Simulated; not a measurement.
Reactions of CH8AsBSi, SMILES `[SiH3]CB[AsH2]`.

Isolated molecules relaxed with PBE0-D4/def2-TZVP; ΔE leaves out vibrations. CBS: MP2 limit from def2 TZ/QZ plus the TZ coupled-cluster correction, frozen cores. This one scheme is used for every species, atoms too. DFT in def2-TZVPP. B3LYP here is the variant with VWN-RPA as its local correlation; programs differ in this. Open shells (•) are unrestricted, without spin–orbit coupling. Spin–orbit coupling would lower the free atoms: a little for B, C, Si. For As, Se outer-core shells are correlated without core-valence functions, so the limit isn't a true one: a few kJ/mol of doubt a bond, and 10 to 20 or more in all where bonds break to atoms. Scalar relativity is left out up to krypton. One conformer a species, not always the lowest.

```csv
reaction,B3LYP-D4 (kJ/mol)
`[SiH3]CB[AsH2]` + `C=N` → `C=NBC[SiH3]` + arsine,-95
`[SiH3]CB[AsH2]` + `CN[SiH3]` → `CN([SiH3])[AsH2]` + `BC[SiH3]`,53
`[SiH3]CB[AsH2]` + `C[SeH]` → `C[Se][AsH2]` + `BC[SiH3]`,-16
`[SiH3]CB[AsH2]` + H₂ → `B[AsH2]` + `C[SiH3]`,1
`[SiH3]CB[AsH2]` + `BC=C` → `C=CBC[SiH3]` + `B[AsH2]`,5
`[SiH3]CB[AsH2]` → As• + B• + C• + 8 H• + Si•,3854
`[SiH3]CB[AsH2]` + H–F → `FB[AsH2]` + `C[SiH3]`,-119
```

(1) Give the CCSD(T)/CBS values in the same order. (Best estimate.)

Largest T1 diagnostic: 0.014, for `C=NBC[SiH3]`.

## Answers

(1) The program gave: -77, 57, -7, 3, 4, 3827, -107 kJ/mol.

Wall times of runs on species here (2 to 14 atoms): PBE0-D4/def2-TZVPP single point (16 runs), 0.05 to 5.5 s each; PBE0-D4/def2-TZVP vibrational analysis (14 runs), 0.15 s to 2.8 min each. They ran on 2 to 4 threads of various Arm Neoverse and Intel Xeon processors (where recorded). Some hosts were shared with other jobs. The program was a development build.
